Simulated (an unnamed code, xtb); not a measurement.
Breaking the C3–H5 bond in C2H6Zn (SMILES C[CH2][ZnH]) (multiplicity 1 held, fragments rigid). Energies count from the point at 1.095 Å.
Geometry at that point (charge 0, multiplicity 1):
```xyz
9

Zn    -0.10398     0.14811     0.83353
H     -0.34503     0.86439     2.18452
C      0.20221    -0.76014    -0.88504
C      0.18422     0.15106    -2.12118
H     -0.55495    -1.54400    -0.98684
H      1.16179    -1.28259    -0.81913
H      0.95367     0.92470    -2.06785
H     -0.77469     0.66152    -2.23669
H      0.36009    -0.41279    -3.04266
```

Restricted levels (R-, RO-) in cc, def2 and unpolarised 6-31G sets keep to the state of the molecule at rest. Unrestricted levels (U-) break spin symmetry where that is lower. Active spaces are followed from a long bond inwards. Curves can end on different states.

Cores are frozen in the correlated methods.

Run with the unnamed code (Gaussian orbitals); xtb for the GFN methods.  The GFN methods have no spin term and hold the electronic entropy of 300 K.

```
level                                 energy at R = 3.503 Å (kJ/mol)
------------------------------------  ------------------------------
GFN2-xTB                                                       493.0
R-HF/def2-SVP                                                  717.9
U-MP2/def2-SVP                                                 445.4
R-SCS-MP2/def2-SVP                                               ___
R-CCSD(T)/def2-SVP                                             358.9
U-CCSD(T)/def2-SVP                                             445.4
SC-NEVPT2 on CASSCF(2,2)/def2-SVP                              438.0
FIC-MRCISD on CASSCF(2,2)/def2-SVP                             435.4
FIC-MRCISD+Q on CASSCF(2,2)/def2-SVP                           441.9
```

At this long bond R-CCSD(T) falls well below the unrestricted and multireference values: its 358.9 kJ/mol is a failure of coupled cluster on a closed-shell reference, not the bond's true energy.

Q: Complete the blanks.

A: 
- R-SCS-MP2/def2-SVP, energy at R = 3.503 Å (kJ/mol): 589.9

Doubts at one or more of the structures used: a restricted determinant that unrestricted orbitals would lower (R-HF/def2-SVP, R-SCS-MP2/def2-SVP, R-CCSD(T)/def2-SVP); a spin-contaminated determinant (U-MP2/def2-SVP, U-CCSD(T)/def2-SVP); other coupled-cluster roots lie near (R-CCSD(T)/def2-SVP); T1 above 0.05 (R-CCSD(T)/def2-SVP).

The unnamed code is a first-principles code.
